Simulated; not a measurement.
Values are calculated unless marked as measured or tabulated.
Effect of the nuclear size on neutral actinium, [Rn] 6d1 7s2. Code: a radial shooting solver on a logarithmic mesh with Libxc functionals. Model: Dirac Kohn-Sham, LDA (Slater exchange, Perdew-Wang correlation), spin-unpolarised, spherical densities, finite nucleus; open shells are shared between the two j in proportion to 2j + 1; Fermi nuclear charge, rms radius 5.6697 fm. The rms radius is varied about that value; shifts are against it.

[
 {"rms radius (fm)": "4.8192", "total energy shift (eV)": "-74.2", "density at nucleus (e/bohr^3)": "5.254e+06", "1s1/2 shift (meV)": "-29000", "2s1/2 shift (meV)": "-4730", "6s1/2 shift (meV)": "-11.9", "6p1/2 shift (meV)": "1.33", "7s1/2 shift (meV)": "-0.928", "6d5/2 shift (meV)": "1.01", "7p1/2 (empty) shift (meV)": "0.459"},
 {"rms radius (fm)": "5.1991", "total energy shift (eV)": "-41.8", "density at nucleus (e/bohr^3)": "5.049e+06", "1s1/2 shift (meV)": "-16300", "2s1/2 shift (meV)": "-2660", "6s1/2 shift (meV)": "-6.70", "6p1/2 shift (meV)": "0.750", "7s1/2 shift (meV)": "-0.523", "6d5/2 shift (meV)": "0.571", "7p1/2 (empty) shift (meV)": "0.258"},
 {"rms radius (fm)": "5.6697", "total energy shift (eV)": "0", "density at nucleus (e/bohr^3)": "4.825e+06", "1s1/2 shift (meV)": "0.000", "2s1/2 shift (meV)": "0.000", "6s1/2 shift (meV)": "0.000", "6p1/2 shift (meV)": "0.000", "7s1/2 shift (meV)": "0.000", "6d5/2 shift (meV)": "0.000", "7p1/2 (empty) shift (meV)": "0.000"},
 {"rms radius (fm)": "6.1006", "total energy shift (eV)": "39.8", "density at nucleus (e/bohr^3)": "4.644e+06", "1s1/2 shift (meV)": "15500", "2s1/2 shift (meV)": "2530", "6s1/2 shift (meV)": "6.37", "6p1/2 shift (meV)": "-0.712", "7s1/2 shift (meV)": "0.497", "6d5/2 shift (meV)": "-0.544", "7p1/2 (empty) shift (meV)": "-0.246"},
 {"rms radius (fm)": "6.4635", "total energy shift (eV)": "74.3", "density at nucleus (e/bohr^3)": "4.505e+06", "1s1/2 shift (meV)": "29000", "2s1/2 shift (meV)": "4730", "6s1/2 shift (meV)": "11.9", "6p1/2 shift (meV)": "-1.33", "7s1/2 shift (meV)": "0.929", "6d5/2 shift (meV)": "-1.02", "7p1/2 (empty) shift (meV)": "-0.459"}
]

Slopes of the eigenvalues against <r^2> in GHz/fm^2, as finite differences over the two radii next to the reference (eigenvalue slopes, not the field-shift constants of lines): 1s1/2 757000, 2s1/2 123000, 6s1/2 310, 6p1/2 -34.7, 7s1/2 24.2, 6d5/2 -26.5, 7p1/2 (empty) -12.0.

Time and hardware: 5 timed runs behind this took 0.27 to 0.3 s of wall time each (median 0.28 s), on one thread (processor not recorded).
